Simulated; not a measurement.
PBE against PBE0 for F2H4OSi2 (SMILES F[SiH2]O[SiH2]F), multiplicity 1. Each level is taken at its own relaxed geometries (where no basis is named, def2-TZVP; DFT functionals carry a dispersion term only where D3 is named).

The structure compared is the lowest at PBE0 among those that both levels reach and that pass the checks made (modes over 15 cm⁻¹, clear bonding, no singlet with degenerate open orbitals and, where defined, T1 under 0.022 for singlets or 0.03 for open shells and <S²> within 0.1 of the pure value). Its geometry at PBE0:

```xyz
9

F      2.4009    -0.2015    -0.1697
Si     1.2713     0.9216    -0.1905
O     -0.1354     0.2746     0.2899
Si    -1.3104    -0.8423     0.2743
F     -1.7487    -1.1234    -1.2312
H      1.6576     1.9688     0.7746
H      1.1576     1.4150    -1.5778
H     -0.8130    -2.1130     0.8390
H     -2.4803    -0.2997     0.9914
```
Charge 0, spin multiplicity 1.

```json
[
 {"quantity": "F[SiH2]O[SiH2]F (C2) above F[SiH2]O[SiH2]F (very nearly C2 as well) [another conformation, F–Si–O–Si torsions 101° against 49°] (kcal/mol)", "PBE": "0.1", "PBE0": "0.1", "PBE − PBE0": "0.0"},
 {"quantity": "mean F–Si bond (Å)", "PBE": "1.612", "PBE0": "1.593", "PBE − PBE0": "+0.019"},
 {"quantity": "mean O–Si bond (Å)", "PBE": "1.639", "PBE0": "1.621", "PBE − PBE0": "+0.018"},
 {"quantity": "mean Si–H bond (Å)", "PBE": "1.486", "PBE0": "1.476", "PBE − PBE0": "+0.010"},
 {"quantity": "highest mode (cm⁻¹)", "PBE": "2219", "PBE0": "2284", "PBE − PBE0": "-64"},
 {"quantity": "harmonic zero-point energy (kcal/mol)", "PBE": "27.83", "PBE0": "28.83", "PBE − PBE0": "-1.00"}
]
```

Energy differences are electronic, without zero-point terms. The ab initio and DFT runs are restricted. Only some starts were tried; other isomers or loose complexes may lie lower. Modes are matched by rank, not by symmetry. 

PBE0 is itself an approximate functional, so these are differences between two approximations. Differences are taken before rounding.
Bonds are judged by distance (1.2 times the sum of covalent radii, 1.32 for bridging hydrogen, 1.5 where pieces are held stiffly; atoms across a flat four-ring of two O, N, S or halogen bridges, and doubly bridged s-block atoms, are not joined).
